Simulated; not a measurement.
Np70+, 23 electrons, occupied as [Ar] 3d5.

Calculated with a radial shooting solver on a logarithmic mesh with Libxc functionals: scalar-relativistic Kohn-Sham, LB94 model potential, spin-polarised, spherical densities, finite nucleus; open shells are filled with parallel spins first (spin-orbit coupling, left out, can overturn this in heavy ions); Fermi nuclear charge, rms radius 5.7436 fm.

Energy parts (hartree):
| part | energy |
|---|---|
| kinetic | 28542.5857 |
| electron-nucleus | -54499.8157 |
| Hartree | 2763.9095 |
(The LB94 potential has no energy functional, so no total or exchange-correlation energy is given.)

Orbitals (lengths in bohr, moments of r in powers of bohr; <r^-3> diverges for s and p1/2):
| orbital | occ. | eigenvalue (hartree) | <r^2> | <r^-3> |
|---|---|---|---|---|
| 1s up | 1 | -4585.317 | 0.0002532 | - |
| 1s down | 1 | -4585.354 | 0.0002532 | - |
| 2s up | 1 | -1018.352 | 0.003741 | - |
| 2s down | 1 | -1018.316 | 0.003736 | - |
| 2p up | 3 | -877.2926 | 0.003348 | 50530 |
| 2p down | 3 | -877.2737 | 0.003342 | 50580 |
| 3s up | 1 | -385.5066 | 0.02246 | - |
| 3s down | 1 | -384.0682 | 0.02251 | - |
| 3p up | 3 | -345.5556 | 0.02357 | 13580 |
| 3p down | 3 | -344.1623 | 0.02364 | 13530 |
| 3d up | 5 | -315.3119 | 0.01897 | 1526 |
| 3d down | 0 | -313.9376 | 0.01900 | 1531 |

The highest occupied level is 3d up at -8580.1 eV. The electron density at the nucleus is 7.426e+06 e/bohr^3 (large components only). The spin density at the nucleus is -21.6 e/bohr^3 (1s 60.8, 2s -539.3, 3s 456.9). For comparison, the ionisation energy in NIST's Atomic Spectra Database is 8480 eV (theoretical). In exact Kohn-Sham theory the highest level is minus the ionisation energy; the functional's error, spin-orbit coupling or QED terms that a run lacks, the filling of open shells and the uncertainty of a tabulated value can all part the two. Spin moment in Bohr magnetons: 5. The density falls to 0.001 e/bohr^3 at r = 0.48 bohr.

The run behind this took 0.26 s (wall time) on one thread (processor not recorded).
